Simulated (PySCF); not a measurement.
# Dipole moment and polarisability of `CNC[SiH2]N[SiH2]F`

C₂H₁₁FN₂Si₂.
Geometry (GFN2-xTB, Å), atoms numbered from 1 in this order:
```xyz
18
C2H11FN2Si2 angstrom
C     -2.9429   -0.0847   -0.3922
N     -2.1343    0.8950    0.2975
C     -0.8209    1.0810   -0.3002
Si     0.2823   -0.4553   -0.0648
N      1.9130    0.0679   -0.3343
Si     3.3315   -0.8984   -0.4291
F      4.5242    0.1669   -0.6127
H     -2.4774   -1.0634   -0.2845
H     -3.9301   -0.1149    0.0663
H     -3.0593    0.1234   -1.4677
H     -2.6303    1.7830    0.3028
H     -0.3609    1.9377    0.1981
H     -0.8945    1.3407   -1.3709
H      0.0347   -1.5035   -1.0634
H      0.1105   -0.9993    1.2863
H      2.0826    1.0602   -0.2905
H      3.3412   -1.7233   -1.6248
H      3.6218   -1.6067    0.8075
```

Level: PBE0/def2-SVPD (PySCF), static field, nuclei fixed, core orbitals frozen in the response. The polarisability tensor in these axes (au):

```
x   110.09  -6.22  -1.02
y    -6.22  84.98   0.35
z    -1.02   0.35  80.72
```

Give the principal values, the mean and the anisotropy Δα = √{½[(α1 − α2)² + (α2 − α3)² + (α1 − α3)²]}.

Principal values 80.67, 83.53 and 111.58 au; mean 91.93 au = 13.62 Å³ = 15.16 × 10⁻⁴⁰ C²·m²/J; Δα = 29.59 au (32 % of the mean).

What is the dipole moment, and where does it point?

(-2.15, 0.68, -0.49) D, 2.31 D in size, pointing from the negative to the positive side. Measured along this direction, the outermost atoms are F7 and H18 at the negative end and H9 at the positive end.

Find the Langevin capture rate constant for O2+ (31.990 u) meeting this molecule (138.044 u), k = 2.342 × 10⁻⁹ cm³/s × √(α in Å³ / reduced mass in u).

The reduced mass is 25.97 u, so k = 1.70 × 10⁻⁹ cm³/s. The formula leaves out the permanent dipole, which adds to the capture rate.

Orientational against electronic polarisability at 400 K (dilute gas, rigid molecules)?

In Gaussian units μ²/3kT = 32.18 Å³ against 13.62 Å³, a ratio of 2.36; the Debye molar polarisation (4π/3)N_A(α + μ²/3kT) is 115.5 cm³/mol, leaving out the vibrational part.

Molar refractivity from α?

Lorentz–Lorenz: R = (4π/3)N_A α = 2.5225 cm³/(mol·Å³) × 13.62 Å³ = 34.4 cm³/mol, in the limit of long wavelengths.

One conformer (not necessarily the lowest) at the GFN2-xTB geometry, without solvent, vibrations or thermal averaging.

Cost: the TDDFT PBE0/def2-SVPD run behind this (18 atoms in its input) took 84 s on one thread of Arm Neoverse N1, with a peak memory of 0.97 GiB. The host was shared with other jobs, which can slow a run.
